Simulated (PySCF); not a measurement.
Heteronuclear NMR

Molfile (atoms numbered from 1):
```
C7H8ClFSi
     RDKit          3D

 18 18  0  0  0  0  0  0  0  0999 V2000
    2.3676   -0.7393   -0.8152 C   0  0  0  0  0  0  0  0  0  0  0  0
    2.2440    0.4999    0.0019 C   0  0  0  0  0  0  0  0  0  0  0  0
    1.1149    1.0177    0.4800 C   0  0  0  0  0  0  0  0  0  0  0  0
   -0.2148    0.4397    0.3492 C   0  0  0  0  0  0  0  0  0  0  0  0
   -0.5791   -0.8432    0.5501 C   0  0  0  0  0  0  0  0  0  0  0  0
    0.2968   -1.7895    0.9460 F   0  0  0  0  0  0  0  0  0  0  0  0
   -2.4398   -1.1156    0.3188 Si  0  0  0  0  0  4  0  0  0  0  0  0
   -2.5779    0.7161   -0.0794 C   0  0  0  0  0  0  0  0  0  0  0  0
   -1.3701    1.2826    0.0036 C   0  0  0  0  0  0  0  0  0  0  0  0
   -1.0890    2.9549   -0.3088 Cl  0  0  0  0  0  0  0  0  0  0  0  0
    1.4187   -1.0099   -1.2729 H   0  0  0  0  0  0  0  0  0  0  0  0
    2.6875   -1.5706   -0.1864 H   0  0  0  0  0  0  0  0  0  0  0  0
    3.1152   -0.6018   -1.5947 H   0  0  0  0  0  0  0  0  0  0  0  0
    3.1716    1.0238    0.1930 H   0  0  0  0  0  0  0  0  0  0  0  0
    1.1444    1.9679    0.9987 H   0  0  0  0  0  0  0  0  0  0  0  0
   -2.7408   -1.9949   -0.8083 H   0  0  0  0  0  0  0  0  0  0  0  0
   -3.1030   -1.5101    1.5579 H   0  0  0  0  0  0  0  0  0  0  0  0
   -3.4549    1.2787   -0.3450 H   0  0  0  0  0  0  0  0  0  0  0  0
  1  2  1  0
  2  3  2  0
  3  4  1  0
  4  5  2  0
  5  6  1  0
  5  7  1  0
  7  8  1  0
  8  9  2  0
  9 10  1  0
  9  4  1  0
  1 11  1  0
  1 12  1  0
  1 13  1  0
  2 14  1  0
  3 15  1  0
  7 16  1  0
  7 17  1  0
  8 18  1  0
M  END
```

PySCF calculation with shieldings: GIAO PBE0/pcSseg-1 and GFN2-xTB structure; rapidly exchanging positions averaged, relativity neglected, a single conformation, no solvent.

(1) What are the 19F shifts?

(2) Predict the 29Si NMR data.

Results:

(1) 
| atoms | environment | σ (ppm) | δ (ppm) |
| --- | --- | --- | --- |
| F6 | vinylic fluorine | 282.6 | -109.0 |

Shieldings were converted by a linear fit to measured shifts: 19F (scatter 6.0 ppm rms, 7.0 ppm with the 5 outliers that the fit left out vs CFCl3, solution or neat liquid, with a term for F on sp3 carbon). Occasional misses reach two or three times the rms, and more in compound classes unlike the fitted ones.

On a 400 MHz spectrometer 19F resonates near 376.4 MHz, so 1 ppm is 376.4 Hz.

(2) 
| atoms | environment | σ (ppm) | δ (ppm) |
| --- | --- | --- | --- |
| Si7 | silicon bonded to 2 C, 2 H, in a 5-membered ring | 410.0 | -57.0 |

Shieldings were converted by a linear fit to measured shifts: 29Si: δ = 279.94 − 0.822σ (rms 8.9 ppm, 72 shifts, 25.8 ppm with the 6 outliers that the fit left out vs TMS, solution or neat liquid). A few per cent of atoms miss by over 2 rms, more outside the fitted compound classes.

On a 400 MHz spectrometer 29Si resonates near 79.5 MHz, so 1 ppm is 79.5 Hz.

Run time: the PBE0/pcSseg-1 NMR shielding run behind this (18 atoms in its input) took 1.7 min (wall time) on one thread of Arm Neoverse N1, with a peak memory of 1.1 GiB. The host was shared with other jobs.
